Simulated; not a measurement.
Polarisability of the lawrencium ion Lr2+, [Rn] 5f14 7s1, at imaginary frequency. Calculated with a radial shooting solver on a logarithmic mesh with Libxc functionals: scalar-relativistic Kohn-Sham, LB94 model potential, spin-unpolarised, spherical densities, finite nucleus; Fermi nuclear charge, rms radius 5.95 fm (estimated from 0.836 A^(1/3) + 0.57 fm). Response by self-consistent Sternheimer equations with the Hartree and adiabatic LDA kernel, the relativistic mass of each level held fixed and spin-orbit coupling left out.

| w (hartree) | alpha1(iw) (bohr^3) | alpha2(iw) (bohr^5) |
|---|---|---|
| 0.00266 | 18.48 | 265.5 |
| 0.0143 | 18.45 | 259.4 |
| 0.0360 | 18.29 | 231.1 |
| 0.0697 | 17.79 | 176.7 |
| 0.118 | 16.67 | 123.0 |
| 0.186 | 14.74 | 87.41 |
| 0.280 | 12.17 | 65.40 |
| 0.413 | 9.489 | 49.43 |
| 0.605 | 7.162 | 35.92 |
| 0.892 | 5.287 | 24.45 |
| 1.35 | 3.735 | 15.45 |
| 2.12 | 2.399 | 8.847 |
| 3.59 | 1.306 | 4.282 |
| 6.94 | 0.5287 | 1.531 |
| 17.5 | 0.1209 | 0.3030 |

Static values: alpha1 = 18.48 bohr^3 (2.738 angstrom^3; uncoupled 31.13), alpha2 = 265.7 bohr^5, alpha3 = 1069 bohr^7. C6 = 128.7, C8 = 4366, triple-dipole C9 = 1513 atomic units. One-pole (London) frequency 4 C6 / (3 alpha1^2) = 0.503 hartree, against 0.882 for minus the highest occupied eigenvalue.

Timing: the calculation behind this took 0.88 s on one thread (processor not recorded).
